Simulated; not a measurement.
Values are calculated unless marked as measured or tabulated.
Ionisation of neutral francium, [Rn] 7s1, to [Rn] as the strength of local exchange is varied. Code: a radial shooting solver on a logarithmic mesh with Libxc functionals. Model: scalar-relativistic Kohn-Sham, Slater X-alpha exchange (alpha = 2/3 is LDA exchange), no correlation, spin-polarised, spherical densities, point nucleus; open shells are filled with parallel spins first (spin-orbit coupling, left out, can overturn this in heavy ions).

[
 {"alpha": "0.66", "E(Fr) (hartree)": "-24232.8483", "exchange (hartree)": "-402.0792", "IE (eV)": "3.736", "-e of the level emptied (eV)": "2.019 (7s)", "<r> of it (bohr)": "5.623"},
 {"alpha": "0.667", "E(Fr) (hartree)": "-24237.1430", "exchange (hartree)": "-406.4160", "IE (eV)": "3.762", "-e of the level emptied (eV)": "2.045 (7s)", "<r> of it (bohr)": "5.605"},
 {"alpha": "0.689", "E(Fr) (hartree)": "-24250.6459", "exchange (hartree)": "-420.0560", "IE (eV)": "3.848", "-e of the level emptied (eV)": "2.128 (7s)", "<r> of it (bohr)": "5.548"},
 {"alpha": "0.728", "E(Fr) (hartree)": "-24274.6014", "exchange (hartree)": "-444.2727", "IE (eV)": "4.001", "-e of the level emptied (eV)": "2.279 (7s)", "<r> of it (bohr)": "5.450"},
 {"alpha": "0.73", "E(Fr) (hartree)": "-24275.8306", "exchange (hartree)": "-445.5158", "IE (eV)": "4.009", "-e of the level emptied (eV)": "2.287 (7s)", "<r> of it (bohr)": "5.445"},
 {"alpha": "0.824", "E(Fr) (hartree)": "-24333.6701", "exchange (hartree)": "-504.0833", "IE (eV)": "4.391", "-e of the level emptied (eV)": "2.667 (7s)", "<r> of it (bohr)": "5.229"},
 {"alpha": "0.938", "E(Fr) (hartree)": "-24404.0012", "exchange (hartree)": "-575.4783", "IE (eV)": "4.875", "-e of the level emptied (eV)": "3.159 (7s)", "<r> of it (bohr)": "4.996"},
 {"alpha": "1.025", "E(Fr) (hartree)": "-24457.8115", "exchange (hartree)": "-630.2339", "IE (eV)": "5.261", "-e of the level emptied (eV)": "3.556 (7s)", "<r> of it (bohr)": "4.836"}
]

NIST Atomic Spectra Database: 4.073 eV (measured). The Delta-SCF value meets it near alpha = 0.75.

Run times: 16 timed runs behind this took 0.39 to 0.45 s of wall time each (median 0.41 s), on one thread (processor not recorded).
